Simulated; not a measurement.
Harmonic frequencies (cm⁻¹) at PBE0-D4/def2-TZVP from the program: 19, 77, 130, 226, 295, 371, 436, 504, 527, 585, 593, 620, 682, 696, 736, 824, 918, 922, 936, 957, 978, 1068, 1078, 1274, 1327, 1449, 1456, 2240, 2244, 2262, 2268, 2514, 3027, 3086, 3126, 3142.

Each molecule was computed in one conformer, which needn't be the lowest.

Q: Which molecule is it?
A. `S[SiH]1[SiH2]P1`
B. `CC1=CC=N1`
C. `C=C(C)C=O`
D. `CBC1[SiH2][SiH2]1`

A: D.

Wall-clock times of runs on species here: PBE0-D4/def2-TZVP vibrational analysis (4 runs), 1.7 to 3.6 min each. They ran on 2 to 4 threads of various Arm Neoverse and Intel Xeon processors. Shared hosts; development build.
